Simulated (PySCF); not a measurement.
**[La(H2CO)2]3+: one run**

[La(H2CO)2]3+ (singlet). PySCF 2.14.0, RKS B3LYP, La lcecp-1-SVP with ECP46, O def2-SVP, C def2-SVP, H def2-SVP; non-relativistic Hamiltonian with scalar-relativistic core potentials where named; density fitting; no spin-orbit coupling. The geometry is an unrelaxed template.

```python
mol = gto.M(atom='''
La     0.00000     0.00000     0.00000
O      0.00000     0.00000     2.56000
C      0.00000     0.00000     3.78000
H      0.94000     0.00000     4.36000
H     -0.94000     0.00000     4.36000
O      0.00000     0.00000    -2.56000
C      0.00000     0.00000    -3.78000
H      0.94000     0.00000    -4.36000
H     -0.94000     0.00000    -4.36000''',
    basis={'La': 'lcecp-1-SVP', 'O': 'def2-SVP', 'C': 'def2-SVP', 'H': 'def2-SVP'},
    ecp={'La': 'lcecp-1-SVP'},
    charge=3, spin=0)
mf = dft.RKS(mol, xc='B3LYP')
mf.grids.atom_grid = (50, 194)  # f atoms: unpruned, at least (60, 302)
mf = mf.density_fit()  # fitting sets: La AutoAux, O def2-universal-JKFIT, C def2-universal-JKFIT, H def2-universal-JKFIT
mf.conv_tol = 1e-08; mf.max_cycle = 55
mf.kernel(dm0)  # dm0: free metal ions and neutral atoms
```

Run from Python with OMP_NUM_THREADS=2; the lines above give its settings. Where DIIS fails, smearing, a level shift and second-order steps follow.
It took 3.5 s on 2 threads of Arm Neoverse V1, on a shared host, peak memory 0.65 GiB.

**Question.** Where do the frontier levels lie, over both spins?

**Answer.** HOMO -21.06 eV, LUMO -17.80 eV. The large-core potential holds the 4f shell empty.

**Question.** What does the SCF print?

**Answer.** 
```
init E= -251.078188680859
cycle= 1 E= -257.845788659431  delta_E= -6.77  |g|= 2.68  |ddm|= 3.19
cycle= 2 E= -240.150663493402  delta_E= 17.7  |g|= 5.36  |ddm|= 8.31
cycle= 3 E= -259.034217180765  delta_E= -18.9  |g|= 0.919  |ddm|= 8.26
cycle= 4 E= -259.163618576202  delta_E= -0.129  |g|= 0.863  |ddm|=  1.5
...
cycle= 10 E= -259.318494496025  delta_E= -3.6e-08  |g|= 2.03e-05  |ddm|= 0.000382
cycle= 11 E= -259.318494496155  delta_E= -1.3e-10  |g|= 1.48e-06  |ddm|= 2.54e-05
Extra cycle  E= -259.318494496155  delta_E= -2.27e-13  |g|= 2e-06  |ddm|= 2.24e-06
converged SCF energy = -259.318494496155
```

**Question.** What are the Mulliken charges and spins?

**Answer.** 
| atom | charge (e) | spin (e) |
| --- | --- | --- |
| La1 | 2.311 | 0.000 |
| O2 | -0.365 | 0.000 |
| C3 | 0.327 | 0.000 |
| H4 | 0.191 | 0.000 |
| H5 | 0.191 | 0.000 |
| O6 | -0.365 | 0.000 |
| C7 | 0.327 | 0.000 |
| H8 | 0.191 | 0.000 |
| H9 | 0.191 | 0.000 |
